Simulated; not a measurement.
Values are calculated unless marked as measured or tabulated.
Species: Hs4+. Configuration: [Rn] 5f14 6d4.

Level of theory: Dirac Kohn-Sham, revPBE, spin-unpolarised, spherical densities, point nucleus; open shells fill j = l - 1/2 first (a radial shooting solver on a logarithmic mesh with Libxc functionals).

Energy parts (eV):
| part | energy |
|---|---|
| total | -1169069.69 |
| kinetic | 1633076.04 |
| electron-nucleus | -3201522.65 |
| Hartree | 417182.38 |
| exchange-correlation | -17805.46 |

Orbitals (lengths in bohr, moments of r in powers of bohr):
| orbital | occ. | eigenvalue (eV) | <r> | small-component weight |
|---|---|---|---|---|
| 1s1/2 | 2 | -174542.8 | 0.01044 | 1.90e-01 |
| 2s1/2 | 2 | -34874.46 | 0.04296 | 4.64e-02 |
| 2p1/2 | 2 | -33743.32 | 0.03382 | 4.65e-02 |
| 2p3/2 | 4 | -24876.61 | 0.04655 | 3.59e-02 |
| 3s1/2 | 2 | -9266.360 | 0.1134 | 1.62e-02 |
| 3p1/2 | 2 | -8764.025 | 0.1055 | 1.61e-02 |
| 3p3/2 | 4 | -6636.968 | 0.1282 | 1.30e-02 |
| 3d3/2 | 4 | -5917.291 | 0.1095 | 1.29e-02 |
| 3d5/2 | 6 | -5539.209 | 0.1158 | 1.22e-02 |
| 4s1/2 | 2 | -2615.213 | 0.2439 | 6.23e-03 |
| 4p1/2 | 2 | -2381.181 | 0.2403 | 6.11e-03 |
| 4p3/2 | 4 | -1784.252 | 0.2822 | 4.91e-03 |
| 4d3/2 | 4 | -1438.243 | 0.2742 | 4.69e-03 |
| 4d5/2 | 6 | -1338.680 | 0.2855 | 4.43e-03 |
| 4f5/2 | 6 | -883.5553 | 0.2655 | 4.08e-03 |
| 4f7/2 | 8 | -854.7331 | 0.2709 | 3.97e-03 |
| 5s1/2 | 2 | -679.3364 | 0.4868 | 2.29e-03 |
| 5p1/2 | 2 | -579.0152 | 0.4979 | 2.17e-03 |
| 5p3/2 | 4 | -413.7143 | 0.5825 | 1.69e-03 |
| 5d3/2 | 4 | -272.7485 | 0.6226 | 1.46e-03 |
| 5d5/2 | 6 | -249.0142 | 0.6491 | 1.36e-03 |
| 5f5/2 | 6 | -86.5023 | 0.7916 | 9.13e-04 |
| 5f7/2 | 8 | -82.0055 | 0.8117 | 8.74e-04 |
| 6s1/2 | 2 | -146.3702 | 1.023 | 6.31e-04 |
| 6p1/2 | 2 | -112.9300 | 1.107 | 5.36e-04 |
| 6p3/2 | 4 | -81.7999 | 1.340 | 3.66e-04 |
| 6d3/2 | 4 | -45.0151 | 1.720 | 2.15e-04 |
| 6d5/2 | 0 | -42.3950 | 1.808 | 1.94e-04 |

The highest occupied level is 6d3/2 at -45.015 eV. The density falls to 0.001 e/bohr^3 at r = 3.38 bohr. For comparison, the ionisation energy in NIST's Atomic Spectra Database is 51.2 eV (semi-empirical). In exact Kohn-Sham theory the highest level is minus the ionisation energy, but local and semilocal functionals leave it too shallow, through self-interaction and a potential that decays too fast; potentials with the right tail come closer. Summed over all electrons, <r^2> = 47.34 bohr^2, which gives a Langevin (diamagnetic) susceptibility term of -37.5 x 10^-6 cm^3/mol.

Run on one thread of a shared host, so times are rough (Arm Neoverse N1): 0.31 s of CPU time, 0.31 s wall, 15 iterations on 2516 mesh points.

Beside tabulated values, note that spin-unpolarised runs miss the spin-polarisation part of the exchange energy of open shells.
